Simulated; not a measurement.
Species: Rf XIII. Configuration: [Rn] 5f6.

Method: Dirac Kohn-Sham, PBE, spin-unpolarised, spherical densities, point nucleus; open shells are shared between the two j in proportion to 2j + 1; computed with a radial shooting solver on a logarithmic mesh with Libxc functionals.

Energy parts (eV):
part                       energy
total                 -1054028.08
kinetic                1415222.69
electron-nucleus      -2815483.73
Hartree                 362466.75
exchange-correlation    -16233.79

Orbitals (lengths in bohr, moments of r in powers of bohr; <r^-3> diverges for s and p1/2; r(max) is where P^2 peaks; r(90%) holds 90 % of the orbital's charge):
orbital     occ.  eigenvalue (eV)  <r^-3>  r(90%)    r(max)  small-component weight
1s1/2          2        -158023.4       -  0.0211  0.006307                1.72e-01
2s1/2          2        -31196.11       -  0.0738   0.03963                4.16e-02
2p1/2          2        -30171.64       -  0.0632   0.02710                4.18e-02
2p3/2          4        -22962.32   55680  0.0792   0.03777                3.32e-02
3s1/2          2        -8351.157       -   0.180    0.1130                1.45e-02
3p1/2          2        -7892.203       -   0.172    0.1038                1.45e-02
3p3/2          4        -6177.979   14600   0.202    0.1247                1.19e-02
3d3/2          4        -5501.040    2629   0.179   0.09489                1.18e-02
3d5/2          6        -5183.793    1863   0.187    0.1002                1.12e-02
4s1/2          2        -2451.405       -   0.373    0.2504                5.52e-03
4p1/2          2        -2238.863       -   0.373    0.2455                5.41e-03
4p3/2          4        -1764.451    4129   0.429    0.2844                4.43e-03
4d3/2          4        -1443.106   717.1   0.428    0.2706                4.21e-03
4d5/2          6        -1361.242   491.8   0.444    0.2811                3.99e-03
4f5/2          6        -938.5701   130.2   0.431    0.2326                3.65e-03
4f7/2          8        -915.2468   119.6   0.438    0.2370                3.56e-03
5s1/2          2        -759.6976       -   0.733    0.5041                2.01e-03
5p1/2          2        -669.7811       -   0.757    0.5126                1.90e-03
5p3/2          4        -539.2554    1140   0.865    0.5865                1.53e-03
5d3/2          4        -409.4786   177.4   0.938    0.6121                1.33e-03
5d5/2          6        -389.5782   120.3   0.971    0.6335                1.25e-03
6s1/2          2        -279.1730       -    1.43    0.9891                6.59e-04
6p1/2          2        -245.8890       -    1.52     1.039                5.94e-04
5f5/2    2.57143        -237.6060   23.74    1.17    0.6953                9.05e-04
5f7/2    3.42857        -233.4634   21.66    1.18    0.7066                8.80e-04
6p3/2          4        -212.3378   295.7    1.71     1.183                4.82e-04

The highest occupied level is 6p3/2 at -212.34 eV. For comparison, the ionisation energy in NIST's Atomic Spectra Database is 244 eV (theoretical). In exact Kohn-Sham theory the highest level is minus the ionisation energy, but local and semilocal functionals leave it too shallow, through self-interaction and a potential that decays too fast; potentials with the right tail come closer. Summed over all electrons, <r^2> = 27.28 bohr^2, which gives a Langevin (diamagnetic) susceptibility term of -21.6 x 10^-6 cm^3/mol.

Beside tabulated values, note that spin-unpolarised runs miss the spin-polarisation part of the exchange energy of open shells.

Cost: the run behind this took 0.26 s of wall time on one thread (processor not recorded).
